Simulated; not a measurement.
Input:

Input:
```yaml
crystal:
  periodic: [false, false, false]
  atoms:
    - {symbol: C, position_ang: [1.30511154, -0.19030126, 0.16000243]}
    - {symbol: C, position_ang: [0.10291222, -0.01500586, 0.01261670]}
    - {symbol: C, position_ang: [-1.21447998, 0.17708606, -0.14889130]}
    - {symbol: H, position_ang: [2.36004904, -0.34412407, 0.28933434]}
    - {symbol: H, position_ang: [-1.58759968, 1.04652208, -0.68808273]}
    - {symbol: H, position_ang: [-1.93371204, -0.53307168, 0.25638137]}
basis:
  gaussian:
    orbitals: aug-cc-pVDZ
total_charge: 1
magnetization: {spin_polarized: false}
correlation: {method: ccsd_t, electrons: outside_noble_gas}
```

Task: Predict the final energy.

Result: -115.36809 Eh (CCSD(T)/aug-cc-pVDZ). The basis has 96 functions.
